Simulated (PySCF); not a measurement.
Geometries of 3 isomers of C3H11GeN, from PBE0-D3(BJ)/def2-SVP geometry optimisation, gas phase (PySCF 2.14.0). One conformer each, no zero-point energy, no frequencies.

Question: Which is lowest in electronic energy at this level?
A.
```xyz
16
angstrom
Ge     0.430    0.310    0.395
H      0.445    0.373    1.940
C      2.230    0.362   -0.347
H      2.751    1.283   -0.046
H      2.194    0.335   -1.447
H      2.811   -0.502    0.004
C     -0.633    1.803   -0.298
H     -0.203    2.765    0.022
H     -1.670    1.753    0.066
H     -0.650    1.780   -1.398
N     -0.265   -1.341   -0.027
C     -1.574   -1.736    0.431
H     -0.077   -1.641   -0.979
H     -1.714   -2.827    0.340
H     -1.682   -1.497    1.503
H     -2.427   -1.252   -0.091
```
B.
```xyz
16
angstrom
Ge     0.565    1.141    0.291
H      0.209    1.119    1.804
H      2.094    0.982    0.165
C     -0.066    2.805   -0.500
H      0.433    3.664   -0.030
H     -1.150    2.919   -0.357
H      0.152    2.814   -1.578
N     -0.167   -0.236   -0.680
C      0.196   -1.617   -0.446
C     -0.469   -2.278    0.756
H     -1.158   -0.125   -0.879
H     -0.026   -2.209   -1.354
H      1.292   -1.667   -0.330
H     -0.219   -1.752    1.690
H     -0.153   -3.328    0.862
H     -1.567   -2.268    0.652
```
C.
```xyz
16
angstrom
Ge    -0.051    0.489   -1.936
N     -0.310    0.589   -0.121
C      0.530    1.462    0.658
C     -0.852   -0.552    0.584
C      0.149   -1.644    0.950
H      0.011    1.760    1.588
H      1.506    1.025    0.957
H      0.747    2.386    0.099
H     -1.343   -0.185    1.507
H     -1.659   -0.990   -0.029
H     -0.346   -2.467    1.489
H      0.622   -2.066    0.049
H      0.951   -1.259    1.599
H      1.238   -0.265   -2.359
H      0.043    1.936   -2.454
H     -1.270   -0.251   -2.514
```

Answer: A. That is GeHMe2(NHMe) (`[NH]([GeH]([CH3])[CH3])C`), 4.1 kcal/mol below the next.

```tsv
SMILES	atoms numbered as above	E (Eh)	relative (kcal/mol)	relative (kJ/mol)	dipole (D)
[H][Ge]([CH3])([CH3])[NH]C	–	-2251.85109	0.0	0.0	1.12
[H][Ge]([H])([CH3])[NH]CC	–	-2251.84459	4.1	17.1	0.85
[H][Ge]([H])([H])[N](C)CC	–	-2251.82536	16.1	67.6	0.57
```

Run times: 3 timed runs behind this (PBE0-D3(BJ)/def2-SVP geometry optimisation; inputs of 16 atoms) needed 1.8 to 3 min of wall time each, on one thread of AMD EPYC or Intel Xeon at 2.5 GHz. The hosts were shared with other jobs, which can slow a run.
